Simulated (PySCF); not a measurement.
Molecule: `InChI=1S/C5H4BrN/c6-5-2-1-3-7-4-5/h1-4H`.

Numbering as in the mapped SMILES `[Br:1][c:2]1[cH:3][cH:4][cH:5][n:6][cH:7]1` (H(Xn): hydrogen on atom n).

Geometry PBE0-D3(BJ)/def2-SVP throughout; GIAO in PySCF, gas phase, one conformer, non-relativistic; equivalent atoms averaged; functional PBE0.

Q: How do the shifts δ (against TMS, NH3 at the same level) depend on the basis set? (a selection of nuclei; ppm; last column core-seconds on shared hosts with different chips, so compare them loosely)

A: 
```csv
basis set,functions,C7,C2,C5,C3,N6,H(C7),H(C5),H(C3),H(C4),core-s
STO-3G,52,120.9,120.2,119.4,113.9,273.3,8.61,8.58,7.22,7.14,5.8
pcSseg-0,87,164.5,145.4,161.0,147.7,392.8,8.92,8.99,7.40,7.20,7.3
6-31G,89,146.8,133.2,142.9,133.8,337.6,8.83,8.83,7.56,7.33,12
6-31G*,124,145.8,130.4,141.3,132.8,318.6,8.58,8.50,7.49,6.99,20
cc-pVDZ,131,150.3,138.4,146.1,137.3,344.0,8.64,8.54,7.54,7.01,14
def2-SVP,136,149.2,135.6,145.2,136.0,344.5,8.47,8.33,7.48,6.95,22
pcSseg-1,163,158.1,140.7,153.4,144.7,368.1,8.80,8.63,7.79,7.16,18
aug-cc-pVDZ,210,151.2,137.2,146.9,136.8,338.3,8.96,8.79,7.92,7.34,28
def2-TZVP,258,157.8,142.7,152.9,144.4,362.6,8.89,8.71,7.85,7.27,37
cc-pVTZ,279,156.8,140.8,151.8,143.4,361.3,8.83,8.66,7.82,7.25,42
```

Q: Which nucleus among those listed moves most, in ppm?

A: N6 (pyridine-type ring nitrogen): from 273.3 ppm with STO-3G to 392.8 ppm with pcSseg-0. The smallest spread is 0.39 ppm, at H(C4). Proton shifts span only some 12 ppm, so a few tenths of a ppm matter as much there as several ppm in carbon.

Q: Taking the largest basis, cc-pVTZ (279 functions), as the yardstick, rank the others by their worst heavy-atom deviation.

A: def2-TZVP 1.9 ppm (258 functions), pcSseg-1 6.7 ppm (163 functions), def2-SVP 16.9 ppm (136 functions), cc-pVDZ 17.3 ppm (131 functions), aug-cc-pVDZ 23.0 ppm (210 functions), 6-31G 23.8 ppm (89 functions), pcSseg-0 31.5 ppm (87 functions), 6-31G* 42.8 ppm (124 functions), STO-3G 88.0 ppm (52 functions).

Relativistic effects, spin–orbit coupling among them, are left out; they matter for Br and for the light atoms bonded to it.

A small basis that lands close on one nucleus may do so by chance; judge by the trend and by all nuclei.
